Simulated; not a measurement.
Reaction (silylene formation by 1,1-elimination): `BC[SiH2]SC` → `BC` + `CS[SiH]`

Isolated molecules relaxed with PBE0-D4/def2-TZVP; ΔE leaves out vibrations. CCSD(T)/CBS is the MP2 limit (def2-TZVPP, def2-QZVPP) plus CCSD(T) − MP2 in def2-TZVPP, frozen cores. This one scheme is used for every species. Functionals use def2-TZVPP. One conformer a species, not always the lowest. Close contacts that the SMILES don't draw, and that count in the energies: S···B 2.10 Å in `BC[SiH2]SC`.

Question: Is it downhill or uphill in electronic energy at CCSD(T)/CBS, and by how much? (Best estimate.)

Answer: the program gave: Uphill: ΔE = +41.7 kcal/mol.

Question: What do these levels give: r2SCAN0-D4, PBE, revPBE, MP2/def2-SVP, CCSD(T)/def2-SVP, MP2/def2-TZVPP? (Estimate.)

Answer: the program gave: r2SCAN0-D4 46.3, PBE 39.9, revPBE 33.9, MP2/def2-SVP 42.9, CCSD(T)/def2-SVP 37.3, MP2/def2-TZVPP 46.4 kcal/mol.

Largest T1 diagnostic among the species: 0.016.

From r2SCAN to r2SCAN0 (25 % exact exchange), in def2-TZVPP and without D4, ΔE moves by +1.0 kcal/mol. The D4 term adds +6.1 kcal/mol with B3LYP and +3.3 kcal/mol with PBE0; it sums over pairs of atoms, weighted by their polarisabilities, and B3LYP, whose exchange is more repulsive, gets the larger term. Leaving LDA and LC-ωPBE aside and taking each functional with its dispersion term where it has one, the values, not all of them listed here, spread over 12.0 kcal/mol, from BLYP-D4 to PBE-QIDH. LDA lies +13.8 kcal/mol from PBE without D4.

B3LYP here is the variant with VWN-RPA as its local correlation; programs differ in this.

Wall times of runs on species here (7 to 14 atoms): CCSD(T)/def2-SVP single point (3 runs), 0.65 to 6.5 s each; r2SCAN0-D4/def2-TZVPP single point (3 runs), 1.9 to 6.5 s each; CCSD(T)/def2-TZVPP single point (3 runs), 7 s to 7 min each; PBE0-D4/def2-TZVP vibrational analysis (3 runs), 34 s to 3.3 min each. They ran on 2 to 4 threads of Arm Neoverse V1 or Intel Xeon Platinum 8488C (where recorded). Some hosts were shared, and the program was a development build.
